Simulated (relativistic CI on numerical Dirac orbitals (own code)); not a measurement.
**Sensitivity of the levels of Mc77+ to α and to the nuclear radius**

These numbers are calculated, not measured: Dirac-Coulomb-Breit CI, separate exchange-only KLI orbitals for each configuration, derivatives by finite differences, unscaled Slater integrals, QED left out (own radial code, finite nucleus).

Configurations in the expansion (outside the closed core [Ar] 3d10): 4s2 4p6 4d2, 4s2 4p6 4d 4f, 4s2 4p5 4d3, 4s 4p6 4d2 4f, 4s2 4p6 4f 5s, 4s2 4p6 4d 5s, 4s2 4p6 4f2, 4s 4p6 4f3. Double excitations out of closed p, d and f shells are left out; levels of such configurations are missing from the list, as are those of other unlisted configurations, and high levels can miss mixing partners.

With x = (α/α₀)² − 1 an excitation energy changes as ω = ω₀ + qx; K = 2q/ω₀ is the relative enhancement. Terms are leading LS components, so labels can repeat. The field-shift factor is F = δν/δ⟨r²⟩ for the transition from the lowest level.

Lowest level 4s2 4p6 4d2 3F_2.

| Level | ω₀ (cm⁻¹) | q (cm⁻¹) | K | F (GHz/fm²) |
| --- | --- | --- | --- | --- |
| 4s2 4p6 4d2 3P_0 | 139959 | 12250 | 0.175 | 15.3 |
| 4s2 4p6 4d2 3F_3 | 1465197 | 1.568e+06 | 2.14 | 565 |
| 4s2 4p6 4d2 3P_2 | 1524810 | 1.569e+06 | 2.06 | 571 |
| 4s2 4p6 4d2 3P_1 | 1550993 | 1.574e+06 | 2.03 | 574 |
| 4s2 4p6 4d2 1G_4 | 1552070 | 1.567e+06 | 2.02 | 572 |
| 4s2 4p5 4d3 3D°_2 | 2608731 | 287100 | 0.22 | 630 |
| 4s2 4p5 4d3 3P°_1 | 2660054 | 302200 | 0.227 | 648 |
| 4s2 4p5 4d3 3P°_0 | 2662736 | 287300 | 0.216 | 649 |
| 4s2 4p5 4d3 3F°_3 | 2679680 | 284700 | 0.212 | 627 |
| 4s2 4p6 4d2 3F_4 | 2978305 | 3.138e+06 | 2.11 | 1130 |
| 4s2 4p6 4d2 1D_2 | 3028163 | 3.142e+06 | 2.08 | 1140 |
| 4s2 4p6 4d2 1S_0 | 3160182 | 3.143e+06 | 1.99 | 1150 |
| 4s2 4p5 4d3 5F°_3 | 4001695 | 1.847e+06 | 0.923 | 1180 |

At this charge energies of transitions that change n are usually good to better than 1 %, and those within a shell (Δn = 0) to a few per cent.
